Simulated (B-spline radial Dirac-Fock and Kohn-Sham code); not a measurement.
Calculated with a radial finite-basis atomic code, using multi-electron Dirac-Fock with separately optimised hole states, Breit and Lamb-shift corrections added in first order. Correlation energy is missing from these numbers.

**Question.** Identify the element and charge state from the binding energies below (tabulated ground configuration; the least bound level is included).

```
level  binding energy (eV)
    K             148316.1
   L3              24144.3
   M3               8278.3
   N1               4492.8
   N2               4293.3
   N3               3825.8
 N6,7               3077.8
```

**Answer.** Md⁵⁴⁺: Z = 101 with 47 electrons, [Kr] 4d10 4f1. The hydrogen-like estimate √(E/Ry) = 104.4 for the K level lies 3.4 above Z (screening lowers it, relativity raises it); the outermost level, at 3077.8 eV, fixes the charge.

**Question.** Identify the element and charge state from the binding energies below (tabulated ground configuration; the least bound level is included).

```csv
level,binding energy (eV)
L1,21007.4
M3,4570.8
N2,1680.4
N6,845.4
O1,757.5
O2,687.6
O3,631.5
```

**Answer.** Th²²⁺: Z = 90 with 68 electrons, [Xe] 4f14.

**Question.** An atom or ion in its tabulated ground configuration has these computed binding energies (the last is its least bound level). Which is it?

```tsv
level	binding energy (eV)
1s	27295.3
2s	5512.4
2p3/2	5062.6
3s	2092.8
3p	1974.4
```

**Answer.** Ag³²⁺: Z = 47 with 15 electrons, [Ne] 3s2 3p3. The hydrogen-like estimate √(E/Ry) = 44.8 for the K level lies 2.2 below Z (screening lowers it, relativity raises it); the outermost level, at 1974.4 eV, fixes the charge.
